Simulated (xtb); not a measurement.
The aim was a calculation of CH3Se2, charge -1, singlet, geometry from GFN2-xTB (a state made from the parent by changing its charge), atoms displaced at random by about 0.06 Å a coordinate with GFN2-xTB (xtb).

Here is a job for xtb.
```
$ xtb mol.xyz --gfn 2 --chrg -1 --uhf 0 --ohess --alpb thhf --json

# file mol.xyz
6

C     -2.17021795    -0.47713250     0.03942245
Se    -0.67668313     0.90559184    -0.09075632
Se     1.18944381    -0.64526820     0.02651996
H     -2.11089301    -0.78486297     0.92172451
H     -3.08579038     0.11509663    -0.00346662
H     -1.96345319    -1.18249276    -0.84979469
```

It wrote (shortened):

```
   ID    Z sym.   atoms
    1    6 C      1
    2   34 Se     2, 3
    3    1 H      4-6

           -------------------------------------------------
          |                Calculation Setup                |
           -------------------------------------------------

########################################################################
[ERROR] Program stopped due to fatal error
-2- Could not setup defaults
-1- solv_model_loadInternalParam: solvent: 'thhf' is not parametrized
########################################################################
```

What went wrong, and how is it mended?

The solvent name is misspelt. The program stops before any SCF cycle: `-1- solv_model_loadInternalParam: solvent: 'thhf' is not parametrized`. Mend: a solvent from the ALPB list, or none as in the mended run.
```diff
-$ xtb mol.xyz --gfn 2 --chrg -1 --uhf 0 --ohess --alpb thhf --json
+$ xtb mol.xyz --gfn 2 --chrg -1 --uhf 0 --ohess --json
```
The mended run converges to -10.29904 Eh.
